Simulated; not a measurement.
Species: Cr IV. Configuration: [Ar] 3d2 4s1 (not the ground configuration).

Method: Dirac Kohn-Sham, PBE, spin-unpolarised, spherical densities, finite nucleus; open shells fill j = l - 1/2 first; Fermi nuclear charge, rms radius 3.6452 fm; computed with a radial shooting solver on a logarithmic mesh with Libxc functionals.

Energy parts (eV):
| part | energy |
|---|---|
| total | -28520.902 |
| kinetic | 28860.404 |
| electron-nucleus | -67131.075 |
| Hartree | 11033.492 |
| exchange-correlation | -1283.723 |

Orbitals (lengths in bohr, moments of r in powers of bohr):
orbital  occ.  eigenvalue (eV)       <r^4>     <r^2>  small-component weight
1s1/2       2        -5928.042  0.00007594  0.005433                7.42e-03
2s1/2       2        -717.3071     0.01804    0.1014                1.33e-03
2p1/2       2        -616.4625     0.01379   0.08201                1.31e-03
2p3/2       4        -607.8268     0.01431   0.08370                1.29e-03
3s1/2       2        -120.4920       1.242    0.8848                2.96e-04
3p1/2       2         -91.9898       1.626    0.9817                2.64e-04
3p3/2       4         -90.8777       1.679    0.9976                2.61e-04
3d3/2       2         -46.0883       3.766     1.338                1.84e-04
3d5/2       0         -45.9653       3.800     1.345                1.84e-04
4s1/2       1         -31.6003       56.06     6.178                6.04e-05
4p1/2       0         -25.0274       91.73     7.859                4.96e-05
4p3/2       0         -24.8756       93.71     7.947                4.92e-05
4d3/2       0         -15.7519       273.0     13.47                3.35e-05
4d5/2       0         -15.7358       274.1     13.50                3.34e-05

The highest occupied level is 4s1/2 at -31.600 eV. The configuration is held as typed, so some empty levels lie below it. The density falls to 0.001 e/bohr^3 at r = 3.50 bohr. The electron density at the nucleus is 1.145e+04 e/bohr^3. Summed over all electrons, <r^2> = 17.29 bohr^2, which gives a Langevin (diamagnetic) susceptibility term of -13.7 x 10^-6 cm^3/mol.

The calculation behind this took 0.09 s of wall time on one thread (processor not recorded).
